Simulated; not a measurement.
Ge, configuration [Ar] 3d10 4s2 4p2.

All-electron calculation, scalar-relativistic Kohn-Sham, exchange-only B88, spin-unpolarised, spherical densities, point nucleus. Program: a radial shooting solver on a logarithmic mesh with Libxc functionals.

Energy parts (eV):
part                   energy
total              -57081.429
kinetic             58152.859
electron-nucleus  -137631.746
Hartree             24529.148
exchange            -2131.689

Orbitals (lengths in bohr, moments of r in powers of bohr; r(max) is where P^2 peaks; r(90%) holds 90 % of the orbital's charge):
orbital	occ.	eigenvalue (eV)	<r^4>	r(max)	r(90%)	<r>
1s	2	-10963.17	0.00002274	0.03073	0.0840	0.04700
2s	2	-1371.113	0.004693	0.1760	0.325	0.2101
2p	6	-1198.274	0.003441	0.1411	0.300	0.1837
3s	2	-167.2774	0.3271	0.5422	0.934	0.6244
3p	6	-114.5048	0.4245	0.5428	0.996	0.6472
3d	10	-28.3084	1.228	0.5029	1.25	0.7378
4s	2	-10.9842	46.63	1.738	3.22	2.121
4p	2	-3.2125	233.1	2.222	4.76	2.976

The highest occupied level is 4p at -3.213 eV. For comparison, the ionisation energy in NIST's Atomic Spectra Database is 7.899 eV (measured). In exact Kohn-Sham theory the highest level is minus the ionisation energy, but local and semilocal functionals leave it too shallow, through self-interaction and a potential that decays too fast; potentials with the right tail come closer.

Beside tabulated values, note that spin-unpolarised runs miss the spin-polarisation part of the exchange energy of open shells.

The run behind this took 0.1 s of wall time on one thread (processor not recorded).
